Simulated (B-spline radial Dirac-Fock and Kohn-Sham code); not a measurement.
No⁶⁴⁺: eigenvalues, ΔSCF and the reference

System: No⁶⁴⁺, configuration [Kr] 4d2.

The density-functional columns are spherical, spin-unpolarised Dirac-Kohn-Sham results without Breit or QED terms: −ε is minus the orbital energy of the initial state and ΔSCF the difference of two total energies. The reference in the last column comes from ΔSCF Dirac-Fock with Breit, self-energy and vacuum polarisation, finite nucleus, configuration average. All numbers are from a radial B-spline solver, in eV; a selection of levels is shown. The Kohn-Sham columns are given as differences from the reference. For the 1s level of heavy atoms much of the gap between ΔSCF and the reference is the Breit and QED part, -1069.7 eV here; for other levels the error of the functional can be larger.

```
level  LDA −ε − DF  LDA ΔSCF − DF  Dirac-Fock
    K       +114.6        +1080.9    153164.5
   L1       -216.8           +5.4     33175.2
   L2       -119.7         +164.3     32208.6
   L3       -192.0          +22.2     25791.7
   M1       -152.0          -62.4     11473.0
   M2       -119.4          -23.4     11044.2
   M3       -120.9          -38.2      9463.0
   M4        -87.7           +8.5      8825.5
   M5        -92.3           -0.2      8526.8
   N1        -59.8          -13.4      5421.5
   N2        -34.0          +13.5      5215.9
   N3        -39.8           +2.8      4683.0
 N4,5        -37.2           +6.9      4349.5
```

Values without a named source are computed, but for edge energies of neutral atoms, which are taken from tables.
